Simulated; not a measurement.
The numbers below are computed, except where a source is named.
Ds, 110 electrons, occupied as [Rn] 5f14 6d8 7s1 7d1 (a chosen configuration; the ground configuration is not known). Level of theory: Dirac Kohn-Sham, BP86, spin-unpolarised, spherical densities, point nucleus; open shells fill j = l - 1/2 first (a radial shooting solver on a logarithmic mesh with Libxc functionals).

Unscreened Slater integrals over Kohn-Sham orbitals (cm^-1). Large and small components are both included. Empty in this configuration: 7p1/2.

| integral | value |
|---|---|
| F0(7d3/2,7d3/2) | 19218 |
| F2(7d3/2,7d3/2) | 10377 |
| F0(7d3/2,6d5/2) | 24635 |
| F2(7d3/2,6d5/2) | 2191.2 |
| G2(7d3/2,6d5/2) | 337.76 |
| G4(7d3/2,6d5/2) | 270.67 |
| F0(7d3/2,7s1/2) | 24505 |
| G2(7d3/2,7s1/2) | 451.73 |
| F0(7d3/2,6d3/2) | 24668 |
| F2(7d3/2,6d3/2) | 1949.9 |
| G0(7d3/2,6d3/2) | 265.88 |
| G2(7d3/2,6d3/2) | 317.39 |
| F0(7d3/2,7p1/2) | 24359 |
| G1(7d3/2,7p1/2) | 1719.6 |
| F0(6d5/2,6d5/2) | 104240 |
| F2(6d5/2,6d5/2) | 54649 |
| F4(6d5/2,6d5/2) | 36247 |
| F0(6d5/2,7s1/2) | 88354 |
| G2(6d5/2,7s1/2) | 34150 |
| F0(6d5/2,6d3/2) | 108100 |
| F2(6d5/2,6d3/2) | 56584 |
| G2(6d5/2,6d3/2) | 56280 |
| G4(6d5/2,6d3/2) | 37420 |
| F0(6d5/2,7p1/2) | 75749 |
| G3(6d5/2,7p1/2) | 18415 |
| F0(7s1/2,7s1/2) | 79766 |
| F0(7s1/2,6d3/2) | 90360 |
| G2(7s1/2,6d3/2) | 30664 |
| F0(7s1/2,7p1/2) | 70665 |
| G1(7s1/2,7p1/2) | 46036 |
| F0(6d3/2,6d3/2) | 112490 |
| F2(6d3/2,6d3/2) | 59264 |
| F0(6d3/2,7p1/2) | 76937 |
| G1(6d3/2,7p1/2) | 22579 |
| F0(7p1/2,7p1/2) | 64375 |

The run behind this took 0.44 s (wall time) on one thread (processor not recorded).
